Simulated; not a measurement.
Coupled-cluster diagnostics for Ru(C5H4COMe)2 (C₁₄H₁₄O₂Ru).

Geometry of the singlet (PBE-D4/def2-SVP):

```tsv
atom	x (Å)	y (Å)	z (Å)
Ru1	-0.010	-0.014	-0.007
C2	1.915	-1.000	-0.069
C3	2.545	-1.487	1.190
C4	2.186	-2.892	1.640
O5	3.316	-0.775	1.826
C6	2.061	0.351	-0.572
C7	1.237	0.478	-1.739
C8	0.574	-0.783	-1.970
C9	0.986	-1.699	-0.940
H10	2.658	-3.096	2.618
H11	1.086	-3.010	1.719
H12	2.541	-3.638	0.898
H13	2.700	1.117	-0.120
H14	1.121	1.386	-2.345
H15	-0.111	-1.009	-2.796
H16	0.676	-2.747	-0.850
C17	-1.548	1.478	0.298
C18	-1.672	2.626	-0.644
C19	-2.550	2.420	-1.866
O20	-1.087	3.682	-0.432
C21	-0.664	1.471	1.446
C22	-0.736	0.173	2.051
C23	-1.659	-0.634	1.290
C24	-2.162	0.165	0.204
H25	-2.495	3.314	-2.512
H26	-2.229	1.523	-2.433
H27	-3.604	2.252	-1.561
H28	-0.060	2.326	1.770
H29	-0.175	-0.154	2.936
H30	-1.941	-1.671	1.510
H31	-2.899	-0.154	-0.541
```

In the def2 sets Ru takes a core potential; there is no spin–orbit coupling. Correlated methods freeze 16 core orbitals; core or outer-core shells of Ru are correlated, in sets that lack core-valence functions.

Question: Estimate the CCSD(T) correlation energy, the shares of MP2 and (T), T1 and the reference's ⟨S²⟩ for: charge 0, singlet, own geometry in def2-SVP; and the rough time on 2 threads of AMD EPYC 7R13 on a shared host and a share (18 GiB) of an NVIDIA H100 80GB HBM3.

Answer: 
```json
{"state": "charge 0, singlet, own geometry", "basis": "def2-SVP", "correlation (eV)": "-78.192", "MP2 share (%)": "95.2", "(T) share (%)": "4.5", "T1": "0.021", "⟨S²⟩ (pure)": "0.00 (0.00)", "wall time": "68 s", "remarks": "test for broken spin undecided"}
```
Customary marks for T1 are 0.02 (closed shells), 0.045 (open shells) and about 0.05 (3d metals). T1 exceeds 0.02 in 1 of 1 rows and 0.045 in 0; the higher it lies, the less the single-reference result can be trusted.
